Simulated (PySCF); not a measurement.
Someone meant to run WB97X/6-31G run with PySCF on C₄H₉NaO, triplet, at the geometry of the source list (a higher spin typed on purpose: for a closed-shell molecule this is an excited state).

Here is a job for PySCF.
```python
from pyscf import gto, scf, dft

mol = gto.Mole()
mol.atom = '''
    Na    1.75540000    2.12710000    1.42110000
    O     0.33980000    0.98330000    1.23090000
    C    -0.00320000    0.13190000    0.22460000
    C     1.09250000   -0.92960000   -0.01160000
    C    -1.31440000   -0.60360000    0.59010000
    C    -0.23230000    0.89090000   -1.10010000
    H     0.79550000   -1.64270000   -0.77630000
    H     1.27870000   -1.46100000    0.91880000
    H     2.01770000   -0.43470000   -0.32360000
    H    -1.16720000   -1.15260000    1.51560000
    H    -1.61260000   -1.29120000   -0.19690000
    H    -2.09990000    0.12920000    0.74920000
    H     0.69920000    1.37720000   -1.40690000
    H    -0.98950000    1.65590000   -0.94480000
    H    -0.55990000    0.22000000   -1.89000000
'''
mol.basis = '6-31g'
mol.verbose = 4
mol.build()

mf = dft.UKS(mol)
mf.xc = 'wb97x'
mf.kernel()
mf.analyze()
```

The log (banner, timings and long lists left out):

```
PySCF version 2.14.0

[INPUT] verbose = 4
[INPUT] num. atoms = 15
[INPUT] num. electrons = 52
[INPUT] charge = 0
[INPUT] spin (= nelec alpha-beta = 2S) = 0
[INPUT] symmetry False subgroup None
[INPUT] Mole.unit = angstrom
[INPUT] Symbol           X                Y                Z      unit          X                Y                Z       unit  Magmom
[...]
nuclear repulsion = 268.987731950242
number of shells = 50
number of NR pGTOs = 192
number of NR cGTOs = 76
basis = 6-31g
ecp = {}

******** <class 'pyscf.dft.uks.UKS'> ********
method = UKS
initial guess = minao
damping factor = 0
level_shift factor = 0
DIIS = <class 'pyscf.scf.diis.CDIIS'>
diis_start_cycle = 1
diis_space = 8
diis_damp = 0
SCF conv_tol = 1e-09
SCF conv_tol_grad = None
SCF max_cycles = 50
direct_scf = True
direct_scf_tol = 1e-13
number electrons alpha = 26  beta = 26
XC library pyscf.dft.libxc version 7.1.2
    S. Lehtola, C. Steigemann, M. J. T. Oliveira, and M. A. L. Marques,  SoftwareX 7, 1–5 (2018)
XC functionals = wb97x
    J.-D. Chai and M. Head-Gordon,  J. Chem. Phys. 128, 084106 (2008)
radial grids:
    Treutler-Ahlrichs [JCP 102, 346 (1995); DOI:10.1063/1.469408] (M4) radial grids

becke partition: Becke, JCP 88, 2547 (1988); DOI:10.1063/1.454033
pruning grids: <function nwchem_prune>
grids dens level: 3
symmetrized grids: False
atomic radii adjust function: <function treutler_atomic_radii_adjust>
small_rho_cutoff = 0
Set gradient conv threshold to 3.16228e-05
tot grids = 176928
init E= -395.506551195932
cycle= 1 E= -395.038376895124  delta_E= 0.468  |g|= 0.658  |ddm|= 2.23
cycle= 2 E= -394.776152257159  delta_E= 0.262  |g|= 1.03  |ddm|= 1.64
cycle= 3 E= -395.221577391268  delta_E= -0.445  |g|= 0.0812  |ddm|= 1.09
cycle= 4 E= -395.224650288184  delta_E= -0.00307  |g|= 0.0309  |ddm|= 0.128
cycle= 5 E= -395.225226361941  delta_E= -0.000576  |g|= 0.00339  |ddm|= 0.0346
cycle= 6 E= -395.225265664024  delta_E= -3.93e-05  |g|= 0.00106  |ddm|= 0.0157
cycle= 7 E= -395.225272034801  delta_E= -6.37e-06  |g|= 0.000416  |ddm|= 0.00596
cycle= 8 E= -395.225272948218  delta_E= -9.13e-07  |g|= 0.000124  |ddm|= 0.00261
cycle= 9 E= -395.225272993912  delta_E= -4.57e-08  |g|= 5.43e-05  |ddm|= 0.00059
cycle= 10 E= -395.225272998728  delta_E= -4.82e-09  |g|= 1.47e-05  |ddm|= 0.000173
cycle= 11 E= -395.225272999419  delta_E= -6.91e-10  |g|= 2.47e-06  |ddm|= 8.88e-05
Extra cycle  E= -395.225272999438  delta_E= -1.89e-11  |g|= 1.12e-06  |ddm|= 1.07e-05
[...]
converged SCF energy = -395.225272999438  <S^2> = 1.8687274e-11  2S+1 = 1
Total Energy =                        -395.225272999437550
[...]
spin_pop of  5 C 3px      -0.00000
spin_pop of  5 C 3py      -0.00000
spin_pop of  5 C 3pz      -0.00000
spin_pop of  6 H 1s        0.00000
spin_pop of  6 H 2s       -0.00000
spin_pop of  7 H 1s        0.00000
spin_pop of  7 H 2s       -0.00000
spin_pop of  8 H 1s       -0.00000
spin_pop of  8 H 2s       -0.00000
spin_pop of  9 H 1s        0.00000
spin_pop of  9 H 2s       -0.00000
spin_pop of  10 H 1s        0.00000
spin_pop of  10 H 2s       -0.00000
spin_pop of  11 H 1s        0.00000
spin_pop of  11 H 2s       -0.00000
spin_pop of  12 H 1s       -0.00000
spin_pop of  12 H 2s       -0.00000
spin_pop of  13 H 1s        0.00000
spin_pop of  13 H 2s       -0.00000
spin_pop of  14 H 1s        0.00000
spin_pop of  14 H 2s       -0.00000
 ** Mulliken Spin Density (per atom)  **
spin density of  0 Na =     -0.00000
spin density of  1 O =      0.00000
spin density of  2 C =      0.00000
spin density of  3 C =     -0.00000
spin density of  4 C =     -0.00000
spin density of  5 C =     -0.00000
spin density of  6 H =      0.00000
spin density of  7 H =      0.00000
spin density of  8 H =     -0.00000
spin density of  9 H =      0.00000
spin density of  10 H =      0.00000
spin density of  11 H =      0.00000
spin density of  12 H =     -0.00000
spin density of  13 H =      0.00000
spin density of  14 H =      0.00000
 ** Mulliken pop alpha/beta on meta-lowdin orthogonal AOs **
 ** Mulliken pop       alpha | beta **
In total            26.00000 | 26.00000
 ** Mulliken atomic charges   ( Nelec_alpha | Nelec_beta ) **
charge of  0Na =      0.79131  (     5.10434      5.10434 )
charge of  1O =     -0.87331  (     4.43665      4.43665 )
charge of  2C =      0.26553  (     2.86723      2.86723 )
charge of  3C =     -0.33424  (     3.16712      3.16712 )
charge of  4C =     -0.33345  (     3.16673      3.16673 )
charge of  5C =     -0.33427  (     3.16714      3.16714 )
charge of  6H =      0.09418  (     0.45291      0.45291 )
charge of  7H =      0.09983  (     0.45009      0.45009 )
charge of  8H =      0.07341  (     0.46329      0.46329 )
charge of  9H =      0.09989  (     0.45005      0.45005 )
charge of  10H =      0.08372  (     0.45814      0.45814 )
charge of  11H =      0.09996  (     0.45002      0.45002 )
charge of  12H =      0.07340  (     0.46330      0.46330 )
charge of  13H =      0.09985  (     0.45007      0.45007 )
charge of  14H =      0.09418  (     0.45291      0.45291 )
Dipole moment(X, Y, Z, Debye):  5.19332,  4.38595,  1.01500
```

Problem. Diagnose this run.

Solution. spin was left out for an open shell. The run ends without an error, but with the wrong result: -395.22527 Eh against -395.10670 Eh for the correct input (-74.4 kcal/mol). Signs: electrons (alpha, beta) 26, 26 in place of 27, 25; <S^2> 0.00 in place of 2.00. Mend: spin=2.
```diff
 mol.basis = '6-31g'
+mol.spin = 2
 mol.build()
```
